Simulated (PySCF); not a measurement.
**A ladder of Hamiltonians for Ts¹¹³⁺ (tennessine, charge +113)**

Occupied: 1s1/2, 2s1/2. Hartree-Fock calculated with PySCF 2.14 in an uncontracted even-tempered set (17 s from 48 bohr⁻², ratio 2.3; 16 p from 57 bohr⁻², ratio 2.3), Gaussian nucleus throughout. NR is non-relativistic, sf-X2C the spin-free one-electron X2C Hamiltonian, X2C adds the bare one-electron spin-orbit term, X2C-SNSO screens it by Boettger's factors, DC is four-component Dirac-Coulomb, and the Gaunt and Breit terms are added at first order (total energies over the DC spinors, levels after relaxing the spinors in that mean field). QED terms are absent. Levels marked empty are virtual spinors of this ion.

```csv
Hamiltonian,E (hartree)
NR,-16924.5780
sf-X2C,-22217.2646
X2C,-22217.2646
X2C-SNSO,-22217.2646
DC,-22244.9273
DC+Gaunt,-22207.3011
DC+Breit,-22208.2893
```

```csv
level (eV),NR,sf-X2C,X2C,X2C-SNSO,DC,DC+Gaunt,DC+Breit
1s1/2,-182968.5,-236239.2,-236239.2,-236239.2,-236871.8,-235986.0,-235998.9
2s1/2,-44823.8,-61827.7,-61827.7,-61827.7,-61938.3,-61810.1,-61823.4
2p1/2 (empty),-44155.3,-49093.9,-61182.9,-60826.0,-61020.6,-60798.2,-60817.4
2p3/2 (empty),-44155.3,-49093.9,-45998.0,-46043.4,-46061.0,-45976.2,-45997.6
3s1/2 (empty),-19572.8,-25163.1,-25163.1,-25163.1,-25192.7,-25159.1,-25164.5
```

Q: How large are the two-electron picture-change error of X2C and the Breit correction in the total energy?

A: X2C-1e lies 27.6627 hartree above Dirac-Coulomb; Gaunt adds 37.6262 and the full Breit term 36.6380 hartree.

```json
{"interval (eV)": "2p3/2 − 2p1/2", "X2C": "15180", "X2C-SNSO": "14780", "DC": "14960", "DC+Gaunt": "14820", "DC+Breit": "14820"}
```

Weight of the small component: 1s1/2 0.232, 2s1/2 0.0605, 2p1/2 0.0609, 2p3/2 0.0457, 3s1/2 0.0246.

The whole ladder took 85 s of wall time on 1 thread of Neoverse-V1 (shared host), launched as `OMP_NUM_THREADS=1 python relrun3.py TASK.json OUT` (a driver that calls PySCF for each Hamiltonian).
